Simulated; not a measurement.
Correlation energies from several functionals, in hartree. Species: Re2+ [Xe] 4f14 5d5; Mt4+ [Rn] 5f14 6d5. Method: non-relativistic Kohn-Sham, r2SCAN, spin-polarised, spherical densities, point nucleus; meta-GGA in the generalised Kohn-Sham scheme; computed with a radial shooting solver on a logarithmic mesh with Libxc functionals. Every spin shell is full or empty, so the densities are truly spherical. Functionals are evaluated on that one density, not self-consistently.

functional     Re2+     Mt4+
PW92        -7.5897  -11.601
VWN5        -7.6220  -11.647
Chachiyo    -7.5017  -11.485
PBEsol      -4.9718  -7.7956
LYP         -3.9384  -5.9021
P86         -4.9822  -7.8370
PW91        -4.7673  -7.5052
AM05        -7.1485  -11.014
TPSS        -4.4331  -7.0106
SCAN        -4.4740  -7.0509
B95         -5.4956  -8.8038

Run times: of two timed runs behind this, the shorter needed 0.38 s of wall time and the longer 0.45 s, on one thread (processor not recorded).
